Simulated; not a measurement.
Results of a calculation; reference values are marked as such.
Bh5+, 102 electrons, occupied as [Rn] 5f14 6d2 (the NIST ground configuration). Level of theory: non-relativistic Kohn-Sham, LB94 model potential, spin-polarised, spherical densities, point nucleus; open shells are filled with parallel spins first (spin-orbit coupling, left out, can overturn this in heavy ions); relativity is left out, which matters for an element this heavy (a radial shooting solver on a logarithmic mesh with Libxc functionals).

Normalised radial functions P(r) = r R(r), r in bohr:

r         5f down
0.001326   0.0000
0.001783   0.0000
0.002397   0.0000
0.003223   0.0000
0.004368   0.0000
0.005873   0.0000
0.007896   0.0001
0.01062    0.0004
0.01427    0.0013
0.01919    0.0036
0.0258     0.0100
0.03497    0.0269
0.04701    0.0658
0.06321    0.1466
0.08498    0.2902
0.1143     0.4920
0.1536     0.6742
0.2065     0.6660
0.2799     0.2870
0.3763    -0.3969
0.5059    -1.0361
0.6802    -1.2569
0.9145    -1.0173
1.23      -0.5872
1.653     -0.2429
2.24      -0.0650
3.012     -0.0105
4.05      -0.0008
5.445     0.0000

5f down: eigenvalue -117.07 eV, 1 radial node at r = 0.320 bohr, <r> = 0.782 bohr, 90 % of the charge inside 1.18 bohr.

The run behind this took 0.2 s on one thread (processor not recorded).
